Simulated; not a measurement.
All-electron atom: Dy+ in [Kr] 4d10 4f10 5s2 5p4 6s1 5d2 (not the ground configuration). All-electron calculation, scalar-relativistic Kohn-Sham, LDA (Slater exchange, Perdew-Wang correlation), spin-polarised, spherical densities, point nucleus; open shells are filled with parallel spins first (spin-orbit coupling, left out, can overturn this in heavy ions). Program: a radial shooting solver on a logarithmic mesh with Libxc functionals.

Local quantities along the radius. ELF = 1/(1 + alpha^2) is the electron localisation function; alpha = (tau - tau_W)/tau_unif compares the Pauli kinetic energy density with that of the uniform gas (summed over spins); 4 pi r^2 rho is in e/bohr; -r V(r) is the screened charge that the Kohn-Sham potential of spin up presents (atomic units); s = |grad rho|/(2 (3 pi^2)^(1/3) rho^(4/3)) is the reduced gradient. tau is taken from the large components.

r (bohr)	ELF	alpha	4 pi r^2 rho	-r V(r)	s
0.001641	0.999	0.02578	10.25	65.37	0.6831
0.00191	0.999	0.02696	12.91	65.27	0.6475
0.002224	0.999	0.02851	16.16	65.15	0.6186
0.002589	0.999	0.03052	20.10	65.01	0.5956
0.003014	0.999	0.03314	24.79	64.84	0.5782
0.003508	0.999	0.03656	30.30	64.65	0.5659
0.004084	0.998	0.04106	36.64	64.43	0.5587
0.004755	0.998	0.04705	43.75	64.17	0.5564
0.005535	0.997	0.05516	51.50	63.88	0.5589
0.006496	0.996	0.06705	60.06	63.52	0.5671
0.007562	0.993	0.08315	68.14	63.12	0.5802
0.008804	0.989	0.1065	75.64	62.67	0.5987
0.01025	0.980	0.1414	81.92	62.16	0.6224
0.01193	0.963	0.1948	86.33	61.58	0.6508
0.01389	0.928	0.2785	88.38	60.92	0.6817
0.01617	0.856	0.4104	87.91	60.17	0.7097
0.01882	0.727	0.6134	85.31	59.34	0.7245
0.02192	0.554	0.8979	81.69	58.40	0.7086
0.02572	0.397	1.231	78.67	57.29	0.6381
0.02994	0.330	1.425	78.61	56.11	0.5195
0.03485	0.352	1.358	82.85	54.81	0.3896
0.04058	0.454	1.096	91.55	53.37	0.3025
0.04724	0.596	0.8240	102.8	51.79	0.2808
0.05499	0.704	0.6485	113.0	50.07	0.3117
0.06402	0.744	0.5868	117.8	48.19	0.3725
0.07453	0.706	0.6454	114.7	46.17	0.4417
0.08676	0.579	0.8531	105.0	44.00	0.4893
0.1018	0.406	1.208	93.64	41.57	0.4630
0.1185	0.340	1.392	88.88	39.14	0.3461
0.138	0.423	1.169	92.94	36.60	0.2347
0.1606	0.595	0.8259	101.3	33.97	0.2246
0.187	0.717	0.6280	104.4	31.29	0.3021
0.2177	0.729	0.6096	94.93	28.59	0.4260
0.2535	0.591	0.8316	74.91	25.90	0.5542
0.2951	0.329	1.429	55.19	23.23	0.5703
0.3435	0.238	1.789	46.18	20.59	0.3498
0.4031	0.420	1.174	49.03	17.87	0.1664
0.4693	0.650	0.7339	54.35	15.36	0.2084
0.5463	0.720	0.6230	53.16	13.00	0.3296
0.636	0.669	0.7035	44.03	10.89	0.4639
0.7404	0.526	0.9488	31.84	9.080	0.5796
0.8619	0.375	1.290	21.81	7.555	0.6265
1.003	0.330	1.426	15.63	6.293	0.5876
1.168	0.398	1.229	12.07	5.256	0.5560
1.36	0.492	1.017	9.404	4.403	0.6094
1.596	0.505	0.9895	6.755	3.674	0.7428
1.858	0.424	1.165	4.527	3.123	0.8988
2.163	0.319	1.461	2.876	2.692	1.029
2.518	0.269	1.647	1.831	2.368	1.098
2.931	0.293	1.553	1.203	2.129	1.164
3.412	0.356	1.345	0.7839	1.947	1.356
3.973	0.393	1.244	0.4688	1.794	1.782
4.625	0.353	1.355	0.2393	1.651	2.568
5.384	0.234	1.812	0.09884	1.510	3.991
6.318	0.093	3.123	0.02962	1.367	6.898
7.355	0.022	6.653	0.006987	1.247	12.68
8.563	0.003	18.20	0.001185	1.150	25.78
9.968	0.000	65.40	0.0001384	1.081	58.93

On this mesh the ELF has minima near r = 0.030, 0.12, 0.34, 1.0, 2.5 bohr, which separate the shells, and maxima near 0.064 (0.74), 0.22 (0.73), 0.55 (0.72), 1.6 (0.51), 4.0 (0.39).

Self-consistent cycle (total energy in hartree, residual of the potential): 1: -12142.47341, 7e+00; 2: -12146.90886, 3e+00; 3: -12147.48944, 6e-01; 4: -12147.41618, 6e-01; 5: -12147.47958, 2e-01; 6: -12147.48736, 1e-01; 7: -12147.48793, 1e-01; 8: -12147.48990, 1e-02; 9: -12147.48993, 3e-04; 10: -12147.48993, 5e-05; 11: -12147.48993, 3e-05; 12: -12147.48993, 5e-06; 13: -12147.48993, 6e-08; 14: -12147.48993, 2e-07; 15: -12147.48993, 7e-09.

Time and hardware: the calculation behind this needed 0.44 s of wall time on one thread (processor not recorded).
